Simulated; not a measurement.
Pa+, 90 electrons, occupied as [Rn] 5f2 6d1 7s1 (not the ground configuration).

All-electron calculation, Dirac Kohn-Sham, PBEsol, spin-unpolarised, spherical densities, finite nucleus; open shells fill j = l - 1/2 first; Fermi nuclear charge, rms radius 5.6995 fm. Program: a radial shooting solver on a logarithmic mesh with Libxc functionals.

Energy parts (eV):
part                       energy
total                  -742311.58
kinetic                 902541.06
electron-nucleus      -1909414.61
Hartree                 277132.09
exchange-correlation    -12570.12

Orbitals (lengths in bohr, moments of r in powers of bohr; r(90%) holds 90 % of the orbital's charge):
| orbital | occ. | eigenvalue (eV) | <r^4> | <r> | r(90%) |
|---|---|---|---|---|---|
| 1s1/2 | 2 | -112598.3 | 2.082e-07 | 0.01389 | 0.0257 |
| 2s1/2 | 2 | -20948.25 | 0.00002840 | 0.05752 | 0.0909 |
| 2p1/2 | 2 | -20214.02 | 0.00001627 | 0.04661 | 0.0788 |
| 2p3/2 | 4 | -16590.93 | 0.00003018 | 0.05670 | 0.0922 |
| 3s1/2 | 2 | -5271.345 | 0.001011 | 0.1497 | 0.221 |
| 3p1/2 | 2 | -4932.948 | 0.0008578 | 0.1406 | 0.213 |
| 3p3/2 | 4 | -4100.748 | 0.001346 | 0.1588 | 0.238 |
| 3d3/2 | 4 | -3554.633 | 0.0008549 | 0.1370 | 0.213 |
| 3d5/2 | 6 | -3384.698 | 0.0009734 | 0.1424 | 0.220 |
| 4s1/2 | 2 | -1336.333 | 0.02068 | 0.3259 | 0.467 |
| 4p1/2 | 2 | -1183.569 | 0.02109 | 0.3243 | 0.470 |
| 4p3/2 | 4 | -967.7587 | 0.03187 | 0.3606 | 0.521 |
| 4d3/2 | 4 | -721.6261 | 0.03374 | 0.3579 | 0.531 |
| 4d5/2 | 6 | -681.7976 | 0.03785 | 0.3689 | 0.546 |
| 4f5/2 | 6 | -358.5345 | 0.04151 | 0.3597 | 0.559 |
| 4f7/2 | 8 | -348.2675 | 0.04391 | 0.3652 | 0.567 |
| 5s1/2 | 2 | -298.3457 | 0.3823 | 0.6830 | 0.965 |
| 5p1/2 | 2 | -239.4540 | 0.4629 | 0.7116 | 1.01 |
| 5p3/2 | 4 | -189.1397 | 0.7071 | 0.7911 | 1.13 |
| 5d3/2 | 4 | -102.6223 | 1.240 | 0.8918 | 1.30 |
| 5d5/2 | 6 | -95.2072 | 1.410 | 0.9204 | 1.34 |
| 5f5/2 | 2 | -8.3377 | 23.19 | 1.567 | 2.59 |
| 5f7/2 | 0 | -7.6355 | 27.62 | 1.621 | 2.69 |
| 6s1/2 | 2 | -51.1211 | 9.422 | 1.514 | 2.15 |
| 6p1/2 | 2 | -34.2944 | 15.55 | 1.697 | 2.44 |
| 6p3/2 | 4 | -26.1288 | 26.51 | 1.933 | 2.79 |
| 6d3/2 | 1 | -8.0706 | 174.5 | 2.947 | 4.50 |
| 6d5/2 | 0 | -7.5237 | 209.5 | 3.085 | 4.71 |
| 7s1/2 | 1 | -9.0776 | 393.1 | 3.828 | 5.49 |

The highest occupied level is 6d3/2 at -8.071 eV. The electron density at the nucleus is 5.715e+06 e/bohr^3. The density falls to 0.001 e/bohr^3 at r = 4.82 bohr. Summed over all electrons, <r^2> = 80.69 bohr^2, which gives a Langevin (diamagnetic) susceptibility term of -63.9 x 10^-6 cm^3/mol.

Time and hardware: the run behind this took 0.3 s (wall time) on one thread (processor not recorded).
